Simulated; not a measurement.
Born–Oppenheimer molecular dynamics of F2GeH4 (7 atoms, charge 0, multiplicity 1). It starts at the highest image of a converged band. Of that band: Neighbouring images differ by up to 1.8 eV, so the band resolves the path poorly. A vibrational analysis at the climbing image gives one clearly imaginary mode, 1031i cm⁻¹: a first-order saddle point.

These are results of an electronic-structure code, RKS B3LYP/def2-SVP, not measurements.

```
ensemble                      : NVE (velocity Verlet)
time step                     : 0.5 fs
steps asked                   : 200
starting velocities drawn for : 100 K
seed                          : 9956
```

Frames 5 fs apart, positions in Å, forces in eV/Å.

Velocities at 20 fs (Å/ps):

```
Ge -1.04 -0.85 0.31
H 6.73 11.66 17.36
H -1.77 12.63 14.53
H 4.60 7.18 14.38
F 0.72 -0.57 -2.73
F 1.15 0.47 -0.92
H 30.54 31.89 0.36
```

```xyz
7
Properties=species:S:1:pos:R:3:forces:R:3 time_fs=20 energy_less_start_eV=-0.114 T=277
Ge -0.211 -0.029 -0.072 -0.57 -0.99 0.12
H -0.018 0.888 1.538 -0.01 0.40 0.46
H 1.235 -0.597 0.107 -0.52 0.28 0.04
H -0.563 1.290 -0.788 0.07 -0.12 0.23
F -0.951 -1.218 -1.126 0.08 0.04 -0.03
F -1.503 -0.580 1.377 0.31 -0.12 -1.13
H -0.740 0.377 1.734 0.64 0.51 0.31
7
Properties=species:S:1:pos:R:3:forces:R:3 time_fs=25 energy_less_start_eV=-0.602 T=1031
Ge -0.218 -0.035 -0.070 -2.70 -1.80 0.88
H 0.062 1.032 1.677 1.03 1.12 0.28
H 1.187 -0.511 0.189 0.33 -0.10 0.18
H -0.535 1.318 -0.691 -0.05 0.11 0.10
F -0.946 -1.220 -1.140 0.39 0.29 -0.13
F -1.494 -0.578 1.363 1.38 0.41 -2.05
H -0.542 0.586 1.796 -0.39 -0.04 0.74
7
Properties=species:S:1:pos:R:3:forces:R:3 time_fs=30 energy_less_start_eV=-1.257 T=2044
Ge -0.234 -0.048 -0.065 -2.61 -1.64 1.67
H 0.267 1.348 1.898 -0.22 -0.06 0.23
H 1.189 -0.440 0.305 0.06 -0.14 -0.02
H -0.518 1.364 -0.568 -0.10 0.00 -0.04
F -0.937 -1.218 -1.155 0.53 0.35 -0.24
F -1.467 -0.571 1.324 2.00 1.05 -1.88
H -0.328 0.861 2.002 0.35 0.44 0.28
7
Properties=species:S:1:pos:R:3:forces:R:3 time_fs=35 energy_less_start_eV=-1.677 T=2694
Ge -0.258 -0.065 -0.054 -1.18 -0.74 1.70
H 0.484 1.707 2.166 -0.47 -0.41 0.14
H 1.200 -0.401 0.414 -0.56 -0.06 -0.35
H -0.524 1.404 -0.455 -0.06 -0.33 -0.12
F -0.921 -1.213 -1.174 0.48 0.21 -0.47
F -1.417 -0.551 1.262 1.33 0.85 -0.91
H -0.086 1.190 2.288 0.46 0.48 0.02
7
Properties=species:S:1:pos:R:3:forces:R:3 time_fs=40 energy_less_start_eV=-1.740 T=2792
Ge -0.285 -0.085 -0.039 0.42 0.49 -0.53
H 0.683 2.053 2.449 0.80 0.77 -0.25
H 1.113 -0.384 0.452 0.42 -0.29 -0.15
H -0.545 1.382 -0.375 -0.09 0.03 -0.34
F -0.899 -1.204 -1.199 0.33 -0.02 -0.70
F -1.351 -0.521 1.190 -1.06 -0.20 1.70
H 0.172 1.552 2.599 -0.82 -0.78 0.27
7
Properties=species:S:1:pos:R:3:forces:R:3 time_fs=45 energy_less_start_eV=-1.354 T=2194
Ge -0.311 -0.103 -0.026 4.01 1.87 -4.30
H 0.914 2.427 2.721 -0.40 -0.43 0.15
H 1.100 -0.426 0.448 0.28 -0.15 -0.20
H -0.584 1.360 -0.373 0.01 0.08 -0.34
F -0.872 -1.196 -1.233 0.17 -0.16 -0.71
F -1.300 -0.495 1.142 -4.45 -1.63 5.56
H 0.395 1.885 2.928 0.39 0.41 -0.15
7
Properties=species:S:1:pos:R:3:forces:R:3 time_fs=50 energy_less_start_eV=-1.405 T=2275
Ge -0.324 -0.115 -0.026 4.64 1.79 -4.66
H 1.125 2.780 2.996 -0.33 -0.37 0.17
H 1.142 -0.500 0.396 -0.52 0.19 -0.26
H -0.621 1.348 -0.446 0.15 -0.25 -0.05
F -0.844 -1.190 -1.275 0.04 -0.15 -0.44
F -1.302 -0.487 1.159 -4.29 -1.58 5.41
H 0.635 2.235 3.254 0.33 0.37 -0.17
7
Properties=species:S:1:pos:R:3:forces:R:3 time_fs=55 energy_less_start_eV=-1.842 T=2949
Ge -0.324 -0.122 -0.041 0.66 0.22 -1.53
H 1.321 3.115 3.280 0.68 0.80 -0.45
H 1.094 -0.540 0.292 0.29 0.03 0.22
H -0.628 1.293 -0.533 0.04 0.11 0.11
F -0.815 -1.185 -1.323 -0.07 -0.07 -0.08
F -1.355 -0.498 1.241 -0.92 -0.30 1.28
H 0.888 2.602 3.570 -0.68 -0.80 0.45
7
Properties=species:S:1:pos:R:3:forces:R:3 time_fs=60 energy_less_start_eV=-1.755 T=2815
Ge -0.320 -0.127 -0.061 -1.41 -0.84 0.74
H 1.545 3.482 3.545 -0.40 -0.50 0.33
H 1.098 -0.568 0.233 0.27 0.04 0.38
H -0.625 1.262 -0.596 -0.05 0.29 0.22
F -0.787 -1.182 -1.371 -0.13 0.03 0.26
F -1.420 -0.513 1.341 1.32 0.48 -1.60
H 1.113 2.938 3.905 0.39 0.50 -0.33
7
Properties=species:S:1:pos:R:3:forces:R:3 time_fs=65 energy_less_start_eV=-1.440 T=2327
Ge -0.321 -0.136 -0.079 -1.41 -0.96 1.78
H 1.749 3.825 3.823 -0.19 -0.26 0.20
H 1.146 -0.581 0.257 -0.63 0.27 0.15
H -0.632 1.284 -0.604 0.01 -0.15 0.36
F -0.761 -1.178 -1.417 -0.10 0.16 0.52
F -1.471 -0.523 1.422 2.12 0.69 -2.80
H 1.359 3.296 4.226 0.19 0.26 -0.20
7
Properties=species:S:1:pos:R:3:forces:R:3 time_fs=70 energy_less_start_eV=-1.251 T=2036
Ge -0.326 -0.147 -0.091 -2.26 -0.81 2.25
H 1.947 4.157 4.112 0.51 0.74 -0.63
H 1.081 -0.542 0.322 0.13 -0.07 0.17
H -0.639 1.284 -0.535 -0.07 -0.01 0.12
F -0.735 -1.172 -1.456 -0.06 0.25 0.66
F -1.495 -0.525 1.468 2.26 0.64 -3.20
H 1.610 3.665 4.537 -0.51 -0.74 0.63
7
Properties=species:S:1:pos:R:3:forces:R:3 time_fs=75 energy_less_start_eV=-1.251 T=2035
Ge -0.339 -0.161 -0.095 -2.24 -0.68 2.70
H 2.165 4.519 4.375 -0.34 -0.53 0.52
H 1.036 -0.516 0.425 0.30 -0.20 -0.01
H -0.662 1.282 -0.439 -0.10 0.14 -0.17
F -0.711 -1.163 -1.487 -0.03 0.27 0.70
F -1.491 -0.518 1.474 2.07 0.47 -3.22
H 1.841 4.005 4.873 0.34 0.53 -0.52
```

Of the whole run (100 fs, mean temperature of the second half 2390 K): The conserved energy stayed within 0.15 meV per atom of its start (net change -0.003 meV per atom), so the integration is sound. The kinetic energy rose, since the run started high on the potential surface and went downhill. It ends in pieces (F2GeH2 + H2), so much of that is their flight and rotation, not heat. A run of 0.1 ps of so small a system gives no equilibrium averages. The orbitals stay closed-shell, which can raise the energy where a bond breaks towards radicals; this wasn't checked here.

Run time: 6.7 min on 1 thread of Arm Neoverse V2, on a shared host, peak memory 0.18 GiB.
